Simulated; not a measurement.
Values are calculated unless marked as measured or tabulated.
Effect of the nuclear size on neutral mendelevium, [Rn] 5f13 7s2. Level of theory: Dirac Kohn-Sham, exchange-only LDA, spin-unpolarised, spherical densities, finite nucleus; open shells fill j = l - 1/2 first; Fermi nuclear charge, rms radius 5.89 fm (a radial shooting solver on a logarithmic mesh with Libxc functionals). The rms radius is varied about that value; shifts are against it.

rms radius (fm)	total energy shift (eV)	density at nucleus (e/bohr^3)	1s1/2 shift (meV)	2s1/2 shift (meV)	6s1/2 shift (meV)	6p1/2 shift (meV)	7s1/2 shift (meV)	5f7/2 shift (meV)	7p1/2 (empty) shift (meV)
4.914	-272	1.503e+07	-102000	-19100	-65.6	-1.01	-2.48	8.93	1.56
5.5916	-85.2	1.372e+07	-32000	-5960	-20.5	-0.323	-0.777	2.79	0.489
5.8921	0	1.322e+07	0.000	0.000	0.000	0.000	0.000	0.000	0.000
6.1514	74.6	1.282e+07	28000	5210	17.9	0.287	0.679	-2.45	-0.428
7.206	387	1.146e+07	145000	27000	93.0	1.53	3.52	-12.7	-2.22

Slopes of the eigenvalues against <r^2> in GHz/fm^2, as finite differences over the two radii next to the reference (eigenvalue slopes, not the field-shift constants of lines): 1s1/2 2210000, 2s1/2 411000, 6s1/2 1410, 6p1/2 22.4, 7s1/2 53.6, 5f7/2 -193, 7p1/2 (empty) -33.7.

Timing: 5 timed runs behind this took 0.22 s of wall time each, on one thread (processor not recorded).
